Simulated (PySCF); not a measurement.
A species of formula C7H9FO2 has this rotational fingerprint, computed with PBE0/pcSseg-1 in PySCF (dipole) on a GFN2-xTB geometry, gas phase:

```
Rotational constants : A = 2774, B = 513.5, C = 472.7 MHz
Dipole components    : |μa| = 0.61 D, |μb| = 0.09 D, |μc| = 0.21 D
Inertial defect      : -97.23 u·Å²
κ                    : -0.96
```

Task: Which candidate fits, each taken in the one conformer that was computed?
A. `[CH:1]#[C:2][C@@H:3]1[CH2:4][O:5][C@@H:6]([F:7])[O:8][C@@H:9]1[CH3:10]` with C2–C3–C4–O5 -68°, C3–C4–O5–C6 -53°, C4–O5–C6–F7 -70°, O5–C6–O8–C9 -54°
B. `[CH3:1][C@H:2]1[CH:3]=[CH:4][O:5][C:6]([O:7][CH2:8][F:9])=[CH:10]1` with O5–C6–O7–C8 -3°, C6–O7–C8–F9 -179°
C. `[CH3:1][O:2][C:3](=[O:4])[CH2:5][C:6]#[C:7][C@H:8]([CH3:9])[F:10]` with C1–O2–C3–O4 -1°, O2–C3–C5–C6 -86°
D. `[CH2:1]=[CH:2][C@@:3]1([O:4][CH3:5])[CH2:6][C@H:7]1[C:8](=[O:9])[F:10]` with C1–C2–C3–O4 16°, C2–C3–O4–C5 77°, C6–C7–C8–O9 22°

Result: C. It is COC(=O)CC#C[C@H](C)F, a near-prolate asymmetric top, point group C1. The candidates at the same level (rigid rotor, commonest isotopes):

```tsv
SMILES	A (MHz)	B (MHz)	C (MHz)	μa (D)	μb (D)	μc (D)	Δ (u·Å²)	point group	rotor
C#C[C@@H]1CO[C@@H](F)O[C@@H]1C	2055	1232	958.3	1.79	0.28	1.43	-128.60	C1	asymmetric top
COC(=O)CC#C[C@H](C)F	2774	513.5	472.7	0.61	0.09	0.21	-97.23	C1	near-prolate asymmetric top
C[C@H]1C=COC(OCF)=C1	3330	714.7	615.2	2.15	1.88	0.16	-37.41	C1	near-prolate asymmetric top
C=C[C@@]1(OC)C[C@H]1C(=O)F	2272	892.9	780.9	3.56	1.37	1.04	-141.23	C1	asymmetric top
```

`C=C[C@@]1(OC)C[C@H]1C(=O)F` has B 74 % too high; `C[C@H]1C=COC(OCF)=C1` has B 39 % too high; `C#C[C@@H]1CO[C@@H](F)O[C@@H]1C` has B 140 % too high. No structure here is proved a minimum.

Timing: 4 timed runs behind this (PBE0/pcSseg-1 NMR shielding; inputs of 19 atoms) took 40 s to 2 min of wall time each, on one thread of Intel Xeon at 2.5 GHz (where recorded). Some hosts were shared with other jobs.
